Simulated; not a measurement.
Neutral fermium, 100 electrons, occupied as [Rn] 5f12 7s2.

All-electron calculation, scalar-relativistic Kohn-Sham, PBEsol, spin-polarised, spherical densities, point nucleus; open shells are filled with parallel spins first (spin-orbit coupling, left out, can overturn this in heavy ions). Program: a radial shooting solver on a logarithmic mesh with Libxc functionals.

Energy parts (eV):
| part | energy |
|---|---|
| total | -944931.80 |
| kinetic | 1161228.20 |
| electron-nucleus | -2438786.69 |
| Hartree | 347402.10 |
| exchange-correlation | -14775.40 |

Orbitals (lengths in bohr, moments of r in powers of bohr):
[
 {"orbital": "1s up", "occ.": "1", "eigenvalue (eV)": "-142948.9", "<r^2>": "0.0002039"},
 {"orbital": "1s down", "occ.": "1", "eigenvalue (eV)": "-142948.9", "<r^2>": "0.0002039"},
 {"orbital": "2s up", "occ.": "1", "eigenvalue (eV)": "-27620.41", "<r^2>": "0.003014"},
 {"orbital": "2s down", "occ.": "1", "eigenvalue (eV)": "-27620.39", "<r^2>": "0.003014"},
 {"orbital": "2p up", "occ.": "3", "eigenvalue (eV)": "-22140.65", "<r^2>": "0.002845"},
 {"orbital": "2p down", "occ.": "3", "eigenvalue (eV)": "-22140.64", "<r^2>": "0.002845"},
 {"orbital": "3s up", "occ.": "1", "eigenvalue (eV)": "-7152.388", "<r^2>": "0.01937"},
 {"orbital": "3s down", "occ.": "1", "eigenvalue (eV)": "-7152.110", "<r^2>": "0.01937"},
 {"orbital": "3p up", "occ.": "3", "eigenvalue (eV)": "-5662.201", "<r^2>": "0.02162"},
 {"orbital": "3p down", "occ.": "3", "eigenvalue (eV)": "-5661.904", "<r^2>": "0.02162"},
 {"orbital": "3d up", "occ.": "5", "eigenvalue (eV)": "-4545.828", "<r^2>": "0.01815"},
 {"orbital": "3d down", "occ.": "5", "eigenvalue (eV)": "-4545.590", "<r^2>": "0.01815"},
 {"orbital": "4s up", "occ.": "1", "eigenvalue (eV)": "-1906.077", "<r^2>": "0.08786"},
 {"orbital": "4s down", "occ.": "1", "eigenvalue (eV)": "-1905.889", "<r^2>": "0.08786"},
 {"orbital": "4p up", "occ.": "3", "eigenvalue (eV)": "-1421.816", "<r^2>": "0.1055"},
 {"orbital": "4p down", "occ.": "3", "eigenvalue (eV)": "-1421.653", "<r^2>": "0.1055"},
 {"orbital": "4d up", "occ.": "5", "eigenvalue (eV)": "-996.6294", "<r^2>": "0.1140"},
 {"orbital": "4d down", "occ.": "5", "eigenvalue (eV)": "-996.4475", "<r^2>": "0.1140"},
 {"orbital": "4f up", "occ.": "7", "eigenvalue (eV)": "-566.5208", "<r^2>": "0.1078"},
 {"orbital": "4f down", "occ.": "7", "eigenvalue (eV)": "-566.2452", "<r^2>": "0.1078"},
 {"orbital": "5s up", "occ.": "1", "eigenvalue (eV)": "-437.6582", "<r^2>": "0.3581"},
 {"orbital": "5s down", "occ.": "1", "eigenvalue (eV)": "-436.8257", "<r^2>": "0.3577"},
 {"orbital": "5p up", "occ.": "3", "eigenvalue (eV)": "-282.4969", "<r^2>": "0.4647"},
 {"orbital": "5p down", "occ.": "3", "eigenvalue (eV)": "-281.4511", "<r^2>": "0.4641"},
 {"orbital": "5d up", "occ.": "5", "eigenvalue (eV)": "-136.9921", "<r^2>": "0.6279"},
 {"orbital": "5d down", "occ.": "5", "eigenvalue (eV)": "-135.7979", "<r^2>": "0.6273"},
 {"orbital": "5f up", "occ.": "7", "eigenvalue (eV)": "-5.5213", "<r^2>": "1.568"},
 {"orbital": "5f down", "occ.": "5", "eigenvalue (eV)": "-4.4086", "<r^2>": "1.631"},
 {"orbital": "6s up", "occ.": "1", "eigenvalue (eV)": "-60.6447", "<r^2>": "1.744"},
 {"orbital": "6s down", "occ.": "1", "eigenvalue (eV)": "-59.6190", "<r^2>": "1.755"},
 {"orbital": "6p up", "occ.": "3", "eigenvalue (eV)": "-25.2974", "<r^2>": "2.919"},
 {"orbital": "6p down", "occ.": "3", "eigenvalue (eV)": "-24.5961", "<r^2>": "2.959"},
 {"orbital": "6d up", "occ.": "0", "eigenvalue (eV)": "-0.5678", "<r^2>": "21.81"},
 {"orbital": "6d down", "occ.": "0", "eigenvalue (eV)": "-0.4518", "<r^2>": "24.74"},
 {"orbital": "7s up", "occ.": "1", "eigenvalue (eV)": "-4.1153", "<r^2>": "16.56"},
 {"orbital": "7s down", "occ.": "1", "eigenvalue (eV)": "-4.0360", "<r^2>": "16.88"}
]

The highest occupied level is 7s down at -4.036 eV. The density falls to 0.001 e/bohr^3 at r = 5.00 bohr.

Timing: the run behind this took 0.33 s of wall time on one thread (processor not recorded).
